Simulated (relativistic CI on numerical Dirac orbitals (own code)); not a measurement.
## Ac42+: sensitivity of the levels to the model

Base calculation: Dirac-Coulomb-Breit CI, separate exchange-only KLI orbitals for each configuration, model QED (radiative potential, 1s self-energy scaled to tabulated hydrogen-like ionisation energies), unscaled Slater integrals.

Configurations in the expansion (outside the closed core [Ar] 3d10): 4s2 4p6 4d10 4f, 4s2 4p6 4d9 4f2, 4s2 4p6 4d10 5s, 4s2 4p5 4d10 4f2, 4s2 4p6 4d10 5p, 4s 4p6 4d10 4f2, 4s2 4p6 4d10 5d, 4s2 4p6 4d9 4f 5s, 4s2 4p6 4d10 5f, 4s2 4p6 4d9 4f 5p, 4s2 4p6 4d10 5g, 4s2 4p6 4d10 6s, 4s2 4p5 4d10 4f 5s, 4s2 4p6 4d10 6p, 4s2 4p6 4d9 4f 5f, 4s2 4p6 4d10 6d, 4s2 4p6 4d10 6f, 4s 4p6 4d10 5s2, 4s2 4p6 4d10 7s, 4s2 4p5 4d10 4f 5d, 4s2 4p6 4d10 7p, 4p6 4d10 4f3, 4p6 4d9 4f4, 4p5 4d10 4f4. Double excitations out of closed p, d and f shells are left out; levels of such configurations are missing from the list, as are those of other unlisted configurations, and high levels can miss mixing partners. These lack a partner that the ground configuration has and come out too high: 4s2 4p6 4d9 4f 5s, 4s2 4p6 4d9 4f 5p, 4s2 4p5 4d10 4f 5s, 4s2 4p6 4d9 4f 5f, 4s2 4p5 4d10 4f 5d.

The lowest level and the first level of each name with at least 55 % of one term (blank where a level has no safe partner in the second run):

```json
{"Level": "4s2 4p6 4d10 4f 2F°_5/2", "Base (cm⁻¹)": "0", "Shift (cm⁻¹)": "0"}
{"Level": "4s2 4p6 4d10 4f 2F°_7/2", "Base (cm⁻¹)": "100612", "Shift (cm⁻¹)": "+2"}
{"Level": "4s2 4p6 4d9 4f2 4F_3/2", "Base (cm⁻¹)": "2158023", "Shift (cm⁻¹)": "+13205"}
{"Level": "4s2 4p6 4d9 4f2 4P_1/2", "Base (cm⁻¹)": "2267754", "Shift (cm⁻¹)": "+2847"}
{"Level": "4s2 4p6 4d9 4f2 4K_15/2", "Base (cm⁻¹)": "2283467", "Shift (cm⁻¹)": "+8693"}
{"Level": "4s2 4p6 4d9 4f2 2D_3/2", "Base (cm⁻¹)": "2335343", "Shift (cm⁻¹)": "+3794"}
{"Level": "4s2 4p6 4d9 4f2 4I_15/2", "Base (cm⁻¹)": "2390828", "Shift (cm⁻¹)": "+1655"}
{"Level": "4s2 4p6 4d9 4f2 2K_15/2", "Base (cm⁻¹)": "2462121", "Shift (cm⁻¹)": "-2826"}
```

At this charge energies of transitions that change n are usually good to better than 1 %, and those within a shell (Δn = 0) to a few per cent.

Task: One thing was changed in a second run, which moved the levels as shown. Which?
A. QED terms removed
B. Breit term removed
C. valence Slater integrals scaled by 0.9
D. configuration mixing switched off
E. one mean potential for all configurations

Result: C. Valence Slater integrals scaled by 0.9. Scaling acts on the splittings between terms and on the mixing, and leaves the fine structure of pure LS terms nearly alone; in jj coupling it moves the levels of one term differently.

LS names give the leading component of a level, which can be under half, so a name can repeat, a term be missing and a line seem to break the LS rules.

Cost: of two timed runs behind this, the shorter took 2.9 s of wall time and the longer 3 s, on one thread of Arm Neoverse V1. The hosts were shared with other jobs, which can slow a run.
